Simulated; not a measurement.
Consider the ligand exchange at a B–C bond: `CB[CH2][SbH2]` + `[SiH3]N[SiH3]` → `CBN([SiH3])[SiH3]` + `[CH3][SbH2]`.

Computed with an electronic-structure code on PBE0-D4/def2-TZVP structures; ΔE is electronic, products minus reactants. CCSD(T)/CBS adds triple-zeta CCSD(T) − MP2 to the extrapolated MP2 energy (def2 sets, frozen cores). This one scheme is used for every species. DFT in def2-TZVPP. B3LYP here is the variant with VWN-RPA as its local correlation; programs differ in this. Elements past krypton have def2 core potentials. For Sb outer-core shells are correlated without core-valence functions, which leaves a few kJ/mol of doubt a bond. One conformer a species, not always the lowest.

`CB[CH2][SbH2]`:

Z-matrix (Å, degrees):
```
C
B 1 1.566
H 1 1.094 2 112.8
H 1 1.099 2 107.1 3 115.3
H 1 1.093 2 114.7 3 -125.5
C 2 1.535 1 123.3 3 134.6
Sb 2 2.838 1 112.2 3 78.7
H 2 1.204 1 119.1 3 -46.0
H 6 1.089 2 118.4 1 156.8
H 6 1.091 2 117.9 1 17.9
H 7 1.714 2 64.1 1 -86.4
H 7 1.709 2 83.7 1 7.5
```

`[SiH3]N[SiH3]`:

```xyz
10

Si    0.176   -0.281   -1.526
N    -0.611   -0.165    0.006
Si    0.040    0.332    1.525
H     1.630   -0.106   -1.291
H    -0.288    0.759   -2.486
H    -0.080   -1.605   -2.156
H    -1.603   -0.362    0.001
H     1.512    0.428    1.366
H    -0.290   -0.653    2.592
H    -0.487    1.653    1.968
```

`CBN([SiH3])[SiH3]`:

Z-matrix (Å, degrees):
```
C
B 1 1.563
H 1 1.096 2 109.2
H 1 1.090 2 116.3 3 122.9
H 1 1.096 2 109.1 3 -114.2
N 2 1.420 1 126.9 3 -122.4
H 2 1.211 1 117.7 3 57.7
Si 6 1.748 2 127.9 1 0.8
Si 6 1.755 2 114.1 1 -179.2
H 8 1.481 6 110.9 2 4.2
H 8 1.486 6 109.9 2 -116.7
H 8 1.486 6 109.3 2 124.7
H 9 1.484 6 111.0 2 -62.9
H 9 1.483 6 110.9 2 59.0
H 9 1.489 6 107.3 2 178.0
```

`[CH3][SbH2]`:

```xyz
7

C    -0.807    0.115    0.313
Sb    1.026    0.617   -0.717
H    -0.963    0.833    1.118
H    -1.635    0.191   -0.392
H    -0.762   -0.892    0.721
H     1.104   -0.868   -1.564
H     2.037    0.005    0.521
```

```tsv
level	ΔE (kJ/mol)
PBE-D4	-76.2
PBE0-D4	-77.1
PBE	-75.1
r2SCAN	-77.0
B3LYP	-80.4
MP2/def2-TZVPP	-77.1
MP2/def2-QZVPP	-75.4
CCSD/CBS(def2)	-77.9
```

**Question.** What does CCSD(T)/CBS give? (An estimate is asked.)

**Answer.** The calculation gave: -77.3 kJ/mol. The listed levels differ from it by 1.1, 0.2, 2.2, 0.3, -3.1, 0.2, 1.9, -0.6 kJ/mol.

Largest T1 diagnostic among the species: 0.013.

In def2-TZVPP, CCSD(T) changes the Hartree–Fock value by +5.6 kJ/mol (the triples alone add +0.6 kJ/mol) and MP2 changes it by +8.7 kJ/mol.

CCSD(T)/CBS has its own doubt, a few kJ/mol and more with outer-core shells, so smaller differences from it don't rank the levels.

Wall times of runs on species here (7 to 15 atoms): PBE-D4/def2-TZVPP single point (4 runs), 1.3 to 7 s each on 2 to 4 threads, plus one NVIDIA H100 GPU for one of the runs; MP2/def2-QZVPP single point (3 runs), 10 to 18 s each on 2 to 4 threads, plus one NVIDIA H100 GPU for one of the runs; CCSD(T)/def2-QZVPP single point, 17 s on one NVIDIA H100 GPU, with 2 threads; PBE0-D4/def2-TZVP vibrational analysis (3 runs), 37 s to 3.5 min each on 2 threads, plus one NVIDIA H100 GPU for one of the runs. They ran on AMD EPYC 7R13 or Intel Xeon Platinum 8488C (where recorded). Some hosts and some GPUs were shared, so the times are rough. The program was a development build.
